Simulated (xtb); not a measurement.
CuF (SMILES [F][Cu]), singlet, from a rough starting geometry (GFN-xTB shapes and energies of metal compounds can be far from the true ones).

xtb was given this input:
```
$ xtb mol.xyz --gfn 2 --opt vtight --json

# file mol.xyz
2

Cu    -0.46948623    -0.39176658    -0.57391279
F      0.44147425     0.36535654     0.60182463
```

Problem. Give the HOMO-LUMO gap at the level GFN2-xTB (xtb).

Solution. 4.87 eV

Problem. Predict the total energy at the end of the optimisation from GFN2-xTB.

Solution. -8.628699 Ha
